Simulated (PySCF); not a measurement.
Ga(H)2(OH)(SH2) (GaH₅OS), SMILES S.[OH][GaH2] (of its parts, which are bonded in the computed structure), neutral, multiplicity 1. Atoms are numbered in the order given.

```xyz
8

Ga     0.7024     0.5345     0.0376
H      1.0682     0.8361     1.5356
H      1.6230    -0.0530    -1.0841
O     -0.7794     1.3698    -0.6367
H     -1.1847     1.9957    -0.0233
S     -0.9224    -1.7118     0.2918
H     -1.7112    -0.7397    -0.2363
H     -0.5751    -2.1768    -0.9303
```

Geometry optimised at B3LYP-D3(BJ)/def2-SVP.

All values below come from IEF-PCM-M06-2X/def2-SVP in PySCF 2.14.0.

The values are the electrostatic part of the solvation free energy, E(continuum) − E(gas) at the gas-phase geometry, in a cavity of scaled van der Waals radii (PySCF's table); cavitation and dispersion terms are not included. A continuum can't describe solvent molecules that bind to the metal. In vacuum the orbital gap is 9.81 eV. The dipole moment in vacuum is 1.67 D.

Problem. Estimate the values in water (ε = 78.36), ethanol (ε = 24.85), acetonitrile (ε = 35.69). (Estimate from the structure and the level; the computed values follow.)

Solution. 
```tsv
solvent	ε	ΔG(elec) (kcal/mol)	dipole (D)	gap (eV)
water	78.36	-7.4	1.97	9.87
ethanol	24.85	-7.1	1.96	9.87
acetonitrile	35.69	-7.3	1.96	9.87
```
